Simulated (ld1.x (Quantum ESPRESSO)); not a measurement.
**PBEsol PAW dataset for radium, scalar-relativistic all-electron reference.**

* Element: radium (Ra)
* Generator: ld1.x (Quantum ESPRESSO) 7.5
* Type: PAW
* Functional: PBEsol
* Relativity: scalar-relativistic
* Frozen core: [Xe] 4f14 5d10
* Valence charge: 10
* Reference configuration: 6s2 6p6 6d0 7s2 7p0
* Partial waves: 6s (bound): rcut 2.10, rcutus 2.20 bohr; 7s (bound): rcut 2.10, rcutus 2.20 bohr; 6p (bound): rcut 3.10, rcutus 3.25 bohr; 7p (bound, empty): rcut 3.10, rcutus 3.25 bohr; 6d (bound, empty): rcut 3.30, rcutus 4.45 bohr; 6d channel at 5.3 Ry: rcut 3.30, rcutus 4.45 bohr; 5f channel at 0.1 Ry: rcut 2.50, rcutus 3.45 bohr; 5f channel at 1.45 Ry: rcut 2.50, rcutus 3.45 bohr
* Local potential: all-electron potential smoothed inside 1.95 bohr (lloc = -1)
* Core correction: Bessel-smoothed model core inside 1.58 bohr
* Augmentation charge: BESSEL, radius 1.85 bohr

Poles of the logarithmic derivatives, all-electron (AE) and pseudo (PS). s: poles at 0.3, 2.9 (AE) and 0.3, 1.1, 3.0 (PS) Ry. p: poles at -1.2, 0.9, 3.8 (AE) and -1.2, 0.9, 2.7 (PS) Ry. d: poles at 0.1, 2.1 (AE) and 0.2 (PS) Ry. f: poles at 0.3, 1.6, 4.0 (AE) and 0.3, 1.6, 4.0 (PS) Ry. Test radius 4.85 bohr.

- Ghost test: ghost state, extra bound levels that the all-electron valence spectrum of the same l lacks: d at -1159.6 eV (p not tested); a true bound ghost makes a file unfit for plane-wave use (spherical-Bessel basis up to 400 Ry, 20 bohr box)
- Configuration tests: test run stopped at test 6 of 7 (negative rho)
- Lowest eigenvalue of the overlap operator: -0.13 (p channel); it is negative, so in a basis up to 400 Ry S is not positive definite and the file is unfit for use

Note: ghost state, extra bound levels that the all-electron valence spectrum of the same l lacks: d at -1159.6 eV (p not tested). A true bound ghost makes a file unfit for plane-wave use. Its overlap operator is not positive definite in a basis up to 400 Ry (lowest eigenvalue p -0.13), so the file is unfit for use: the generalised eigenproblem breaks down once the basis is large enough, and its test numbers describe a broken file.

The run behind this needed 2.9 s of wall time on one thread (processor not recorded).
